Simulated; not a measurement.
The gradient vanishes at this geometry of ammonia borane (point group C3v).

```xyz
8

B     -0.8543     0.0000     0.0376
N      0.8197     0.0000    -0.0362
H     -1.2291    -0.0006    -1.1193
H     -1.1519     1.0155     0.6372
H     -1.1518    -1.0150     0.6382
H      1.1472     0.0009    -1.0047
H      1.2100    -0.8260     0.4229
H      1.2101     0.8251     0.4244
```
Charge 0, spin multiplicity 1.

### Question
Minimum or saddle, according to PBE-D3(BJ)/def2-TZVP, restricted?

### Answer
First-order saddle, 255i cm⁻¹. Vibrational wavenumbers (cm⁻¹): 255i, 650, 668, 669, 988, 988 (the lowest ones). The lowest imaginary mode is the torsion about the B–N bond and moves all six hydrogens. Stepping along it and relaxing lowers the energy by 2.15 kcal/mol: the bonds are kept (that point against this one: another conformation, H–B–N–H torsions 60° against 0/120°), and the point group is then C3v (minimum). The finite-difference Hessian keeps the D3 coordination weights fixed.
